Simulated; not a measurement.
`C[Se][Ti]([Cl])([Cl])[Cl]` and `[CH3][Ti]([Cl])([Cl])[Cl]` differ in one atom or group.

PBE0-D4/def2-TZVP geometries, multiplicity 1. Each molecule was computed in one conformer, which needn't be the lowest.

Scalar relativity is left out up to krypton.

```json
{"property": "HOMO energy (PBE0/def2-TZVPP) / eV", "`C[Se][Ti]([Cl])([Cl])[Cl]`": "-7.44"}
{"property": "HOMO–LUMO gap (PBE0/def2-TZVPP) / eV", "`C[Se][Ti]([Cl])([Cl])[Cl]`": "4.02"}
{"property": "HOMO–LUMO gap (ωB97M-V/def2-TZVPP) / eV", "`C[Se][Ti]([Cl])([Cl])[Cl]`": "8.18"}
{"property": "LUMO energy (B3LYP/def2-TZVPP) / eV", "`C[Se][Ti]([Cl])([Cl])[Cl]`": "-3.62"}
{"property": "size of the dipole moment (ωB97M-V/def2-TZVPP) / D", "`C[Se][Ti]([Cl])([Cl])[Cl]`": "1.97"}
{"property": "ideal-gas entropy at 298 K and 1 bar (rigid rotor, harmonic PBE0-D4/def2-TZVP) / J/(mol·K)", "`C[Se][Ti]([Cl])([Cl])[Cl]`": "445"}
```

Problem. Give the same properties after the change, and the shifts. (Estimate.)

Solution. The program gave:
```csv
property,`[CH3][Ti]([Cl])([Cl])[Cl]`,shift
HOMO energy (PBE0/def2-TZVPP) / eV,-8.94,-1.50
HOMO–LUMO gap (PBE0/def2-TZVPP) / eV,5.84,1.82
HOMO–LUMO gap (ωB97M-V/def2-TZVPP) / eV,10.47,2.29
LUMO energy (B3LYP/def2-TZVPP) / eV,-3.34,0.28
size of the dipole moment (ωB97M-V/def2-TZVPP) / D,1.64,-0.33
"ideal-gas entropy at 298 K and 1 bar (rigid rotor, harmonic PBE0-D4/def2-TZVP) / J/(mol·K)",376,-69
```

With PBE0 the HOMO falls by 1.50 eV and the LUMO rises by 0.32 eV, so the gap widens by about 1.82 eV. PBE moves the HOMO by -1.05 eV and ωB97M-V by -1.86 eV. The zero-point energy changes by -9.2 kJ/mol with -3 modes. Dipoles are sizes alone; their direction can turn. Modes under 60 cm⁻¹, often nearly free rotors, make the harmonic entropy too high.

B3LYP here is the variant with VWN-RPA as its local correlation; programs differ in this.

Spin–orbit coupling is left out; it splits and shifts lone-pair levels of the heavy atoms by tenths of an eV.

Wall times of runs on species here (8 to 9 atoms): PBE0-D4/def2-TZVPP single point (2 runs), 4.3 to 12 s each on 2 to 4 threads, plus one NVIDIA H100 GPU for one of the runs; PBE0-D4/def2-TZVP vibrational analysis (2 runs), 2.2 to 3.2 min each on 2 to 4 threads, plus one NVIDIA H100 GPU for one of the runs. They ran on AMD EPYC 7R13 or AMD EPYC 7R43. The hosts and some GPUs were shared, so the times are rough. The program was a development build.
